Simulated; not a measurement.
Series GeEt3X: PBE-D4/def2-SVP single points on relaxed structures, gas phase. Binding counts from free atoms in the multiplicity of their measured ground term, without zero-point energy. A dash marks a value that wasn't run or was left out as unsound. The structures are stationary points that may keep the symmetry of their start. Remarks come from the PBE and PBE0 runs and from stability tests at other levels; not every state was tested. A HOMO above zero means that the electron is unbound at that level and held by the basis, or that self-interaction error raises the level; the energy of removing that electron tells which. HOMO above LUMO (over both spins in singlets and doublets, within one spin in higher multiplets; at PBE or PBE0), or a gap under 0.15 eV within one spin, warns that the state may not be the lowest or that an electron is smeared out.

```
                 species  atoms    state            geometry  HOMO (eV)  LUMO (eV)  gap (eV)  vertical IE (eV)  vertical triplet (eV)  binding per atom (eV)  point group (within 0.1 Å)                                                 remarks
  GeEt3(NHMe) (C7H19GeN)     28  singlet  r2SCAN-D4/def2-SVP      -4.61       0.51      5.12                 –                      –                   4.03                           –                                                       –
 GeEt3(NMeEt) (C9H23GeN)     34  singlet     PBE-D4/def2-SVP      -4.27       0.47      4.74              7.05                   5.16                   4.09                           –                               HOMO above zero (triplet)
GeEt3(SiMe3) (C9H24GeSi)     35  singlet     PBE-D4/def2-SVP      -5.57       0.35      5.92              7.99                   5.68                   4.04                          C3  gap within one spin near zero at PBE or PBE0 (triplet)
```

The gap (eV) runs from 4.74 (GeEt3(NMeEt)) to 5.92 (GeEt3(SiMe3)).

Cost: 14 of the runs behind this (inputs of 28 to 35 atoms) took 4.5 to 61 s of wall time each (median 21 s), on 4 to 6 threads of various Arm Neoverse and Intel Xeon processors. For example: PBE-D4/def2-SVP single point (8 runs, 28 to 35 atoms), 4.5 to 60 s each on 4 to 6 threads; r2SCAN-D4/def2-SVP relaxation (28 atoms), 42 s on 4 threads; PBE-D4/def2-SVP relaxation (2 runs, 34 to 35 atoms), 57 to 61 s each on 4 to 6 threads. Each time covers all that its run computed. The hosts were shared with other jobs. The program was a development build.
